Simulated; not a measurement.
Polarisabilities and homonuclear dispersion coefficients (atomic units). Calculated with a radial shooting solver on a logarithmic mesh with Libxc functionals: scalar-relativistic Kohn-Sham, LDA (Slater exchange, VWN5 correlation), spin-unpolarised, spherical densities, finite nucleus; Fermi nuclear charge, rms radius of each element as measured or else 0.836 A^(1/3) + 0.57 fm. Response by self-consistent Sternheimer equations with the Hartree and adiabatic LDA kernel, the relativistic mass of each level held fixed and spin-orbit coupling left out. For heavy and open-shell atoms this level of theory can miss by tens of per cent. "Uncoupled" leaves out the induced potential. Quadrupole and octupole values are given only where no p, d or f shell is open.

species      configuration  alpha1 (bohr^3)  alpha1, uncoupled  alpha2 (bohr^5)  alpha3 (bohr^7)     C6     C8  recommended alpha1
Db       [Rn] 5f14 6d3 7s2            80.16              168.0                -                -   1010      -            42 +/- 4
Cd           [Kr] 4d10 5s2            44.66              84.75            404.4             6847  395.5  19520            46 +/- 2
Se2+     [Ar] 3d10 4s2 4p2            9.209              14.69                -                -  43.16      -                   -
Cs+                   [Xe]            16.21              27.28            90.89             1022  140.8   4214                   -
Bk3+              [Rn] 5f8            8.163              17.99                -                -  58.23      -                   -

Recommended values: Schwerdtfeger and Nagle, table of static dipole polarisabilities (2023 update), measured or computed.

Beside tabulated values, note that spin-unpolarised runs miss the spin-polarisation part of the exchange energy of open shells.

Time and hardware: 5 timed runs behind this took 0.85 to 7.6 s of wall time each (median 1.2 s), on one thread (processor not recorded).
